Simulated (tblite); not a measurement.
Start geometry of `C=CC1=C(C)N=NC(C)=C1` from a force field or distance geometry (Å):
```
atom  x, y, z in Å
C1    -2.1240   -1.8493   -0.0287
C2    -1.8643   -0.5531   -0.1588
C3    -0.5054   -0.0091   -0.0548
C4     0.6070   -0.7832    0.1571
C5     1.8277   -0.1452    0.2382
C6     3.0642   -0.9477    0.4678
N7     1.9454    1.1922    0.0824
N8     0.8565    1.9064   -0.1215
C9    -0.3655    1.3526   -0.2018
C10   -1.5191    2.2782   -0.4412
H11   -1.3864   -2.6078    0.1479
H12   -3.1641   -2.2194   -0.1017
H13   -2.7223    0.1000   -0.3167
H14    0.5150   -1.8603    0.2785
H15    3.5055   -0.7530    1.4750
H16    3.8439   -0.5582   -0.2378
H17    2.9519   -2.0102    0.2914
H18   -1.2040    3.3300   -0.3161
H19   -2.3136    2.0056    0.2904
H20   -1.9533    2.1423   -1.4526
```

Task: What comes out of this run: GFN2-xTB geometry optimisation, gas phase in tblite?

Result: 
```
atom  x, y, z in Å
C1    -2.2252   -1.8106    0.2542
C2    -1.8530   -0.6749   -0.3208
C3    -0.5373   -0.0651   -0.1589
C4     0.6083   -0.8147    0.0536
C5     1.8300   -0.1474    0.1788
C6     3.1059   -0.8890    0.4119
N7     1.9078    1.1689    0.0789
N8     0.8391    1.8842   -0.1092
C9    -0.3550    1.3367   -0.2197
C10   -1.4957    2.2854   -0.4021
H11   -1.5715   -2.3632    0.9087
H12   -3.2090   -2.2217    0.1070
H13   -2.5518   -0.1297   -0.9406
H14    0.5687   -1.8937    0.0960
H15    3.0376   -1.4793    1.3243
H16    3.9244   -0.1812    0.5003
H17    3.3040   -1.5670   -0.4170
H18   -1.1212    3.3026   -0.3337
H19   -2.2528    2.1254    0.3635
H20   -1.9586    2.1448   -1.3783
```

The energy falls by 7.6 kcal/mol over 120 L-BFGS steps, the largest force on an atom goes from 2.28 to 0.008 eV/Å, and the atoms move by 0.432 Å rms after alignment. The bond that changes most is C3–C9 (both ends substituted aromatic carbon), which lengthens by 0.038 Å. Bonds longer at the end by more than 0.005 Å: 4 of 20; shorter: 12. Among the angles that change most is H15–C6–H16, from 103.4° to 109.4°. Among the dihedrals that turn most is C4–C5–C6–H15, from -112° to -58°. Rotational constants go from 1970, 1208, 755.7 to 1965, 1191, 754.6 MHz. The orientation of the end geometry is arbitrary; only internal coordinates are fixed.

Its GFN2-xTB frequencies are all real (lowest 65 cm⁻¹). The numbers are those of one conformer.

The numbers are calculated, not measured.
